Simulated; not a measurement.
Reactions of `O[CH2][Ga]([OH])[F]`.

Program: an electronic-structure code. Geometries: PBE0-D4/def2-TZVP. ΔE: electronic, gas phase. CBS: MP2 limit from def2 TZ/QZ plus the TZ coupled-cluster correction, frozen cores. This one scheme is used for every species. Functionals use def2-TZVPP. For Ga, Se outer-core shells are correlated without core-valence functions, which leaves a few kJ/mol of doubt a bond. Scalar relativity is left out up to krypton. Each species was taken in one conformer, which may not be the lowest.

```tsv
reaction	CCSD(T)/CBS(def2) (eV)
`O[CH2][Ga]([OH])[F]` + `[SiH3][O][ZnH]` → `[OH][Ga]([F])[O][SiH3]` + `O[CH2][ZnH]`	0.39
`O[CH2][Ga]([OH])[F]` + `C=C=CF` → `[OH][Ga]([F])[F]` + `C=C=CCO`	-1.73
`O[CH2][Ga]([OH])[F]` + `O[SiH3]` → `[OH][Ga]([F])[O][SiH3]` + CH₃OH	?
`O[CH2][Ga]([OH])[F]` + H₂Se → `OC[SeH]` + `[OH][GaH][F]`	0.15
`O[CH2][Ga]([OH])[F]` + `BOCN` → `[BH2][Ga]([OH])[F]` + `NCOCO`	?
`O[CH2][Ga]([OH])[F]` + `C1COCOC1` → `OCC1OCCCO1` + `[OH][GaH][F]`	-0.08
```

Fill in the missing values. (An estimate is asked.)

Computed: `O[CH2][Ga]([OH])[F]` + `O[SiH3]` → `[OH][Ga]([F])[O][SiH3]` + CH₃OH: -0.88 eV; `O[CH2][Ga]([OH])[F]` + `BOCN` → `[BH2][Ga]([OH])[F]` + `NCOCO`: +1.85 eV.

Largest T1 diagnostic: 0.016, for `[SiH3][O][ZnH]`.

Wall-clock times of runs on species here: PBE0-D4/def2-TZVP vibrational analysis (13 runs), 4.5 s to 2 min each. They ran on 2 to 4 threads of various AMD EPYC, Arm Neoverse and Intel Xeon processors (where recorded). Some shared hosts; development build.
